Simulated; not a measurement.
Question: The copernicium ion Cn7+ is in [Rn] 5f14 6d5. Calculated with a radial shooting solver on a logarithmic mesh with Libxc functionals: non-relativistic Kohn-Sham, PBE, spin-polarised, spherical densities, point nucleus. Open shells are filled with parallel spins first. One electron is removed from 6d, 5f, 6s, 6p in turn, with full relaxation. Which removal costs least, and what does each cost?

Answer: 6d 106.60 eV; 6p 148.25 eV; 6s 176.14 eV; 5f 202.17 eV. The 6d electron leaves first.

Cost: 5 timed runs behind this took 0.34 to 0.35 s of wall time each (median 0.35 s), on one thread (processor not recorded).
